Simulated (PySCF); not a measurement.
Simulated C 1s region for `C/N=C/[C@@H]1C[SiH2]N[SiH2]1`, binding energy against the vacuum level.

Every computed line was given a Gaussian of 1.0 eV full width at half maximum and an area set by the number of equivalent atoms; the highest printed point is 100. Computed with delta-SCF UKS SCAN, pcX-2 on the ionised atom, pcseg-1 elsewhere, spin-free X2C (PySCF).

binding energy (eV), intensity and a bar:
```
    288.7          0 
    288.8          0 
    288.9          1 
    289.0          2 #
    289.1          4 #
    289.2          7 ##
    289.3         11 ###
    289.4         17 #####
    289.5         26 ########
    289.6         37 ###########
    289.7         50 ###############
    289.8         64 ###################
    289.9         77 #######################
    290.0         88 ###########################
    290.1         96 #############################
    290.2        100 ##############################
    290.3        100 ##############################
    290.4         96 #############################
    290.5         92 ############################
    290.6         88 ##########################
    290.7         86 ##########################
    290.8         86 ##########################
    290.9         89 ###########################
    291.0         94 ############################
    291.1         97 #############################
    291.2         99 ##############################
    291.3         97 #############################
    291.4         92 ###########################
    291.5         82 #########################
    291.6         70 #####################
    291.7         57 #################
    291.8         43 #############
    291.9         31 #########
    292.0         22 ######
    292.1         14 ####
    292.2          9 ###
    292.3          5 #
    292.4          3 #
    292.5          1 
    292.6          1 
    292.7          0 
    292.8          0
```

Task: Count the maxima, the lines and the sites behind this envelope.

Result: The curve has 2 maxima (at 290.2 and 291.2 eV). Under it lie 4 lines from 4 inequivalent carbon sites. At this width some lines have no maximum of their own.

Task: Decompose the envelope and assign each component. Numbering: `[CH3:1]/[N:2]=[CH:3]/[C@@H:4]1[CH2:5][SiH2:6][NH:7][SiH2:8]1`.

Result: 
```csv
position (eV),relative area,line,atoms,environment
290.18,1,C 1s,C5,sp3 carbon bound to silicon
290.19,1,C 1s,C4,sp3 carbon bound to silicon
291.20,1,C 1s,C1,N-methyl carbon
291.32,1,C 1s,C3,imine carbon
```

Task: What are the centre and the root-mean-square width of the whole band?

Result: The area-weighted mean of the lines is 290.72 eV. Their own spread about it is 0.54 eV (rms) and each Gaussian has σ = 1.0/2.355 = 0.42 eV; the variances add, which gives 0.69 eV.

The listed C 1s values span 1.14 eV, from C5 (bonded to C, 2 H and Si) to C3 (bonded to N (double bond), C and H). The widest gap between neighbouring values is 1.01 eV, between 290.19 and 291.20 eV. The values 290.18 and 290.19 eV lie too close for their order to be trusted.

The curve has no shake-up lines and no vibrational structure. Geometry: PBE0-D3(BJ)/def2-SVP, one conformer, isolated molecule.

The PySCF run behind this (20 atoms in its input) needed 5.9 min of wall time on one thread of Arm Neoverse N1, with a peak memory of 0.8 GiB. The host was shared, so the time is rough.
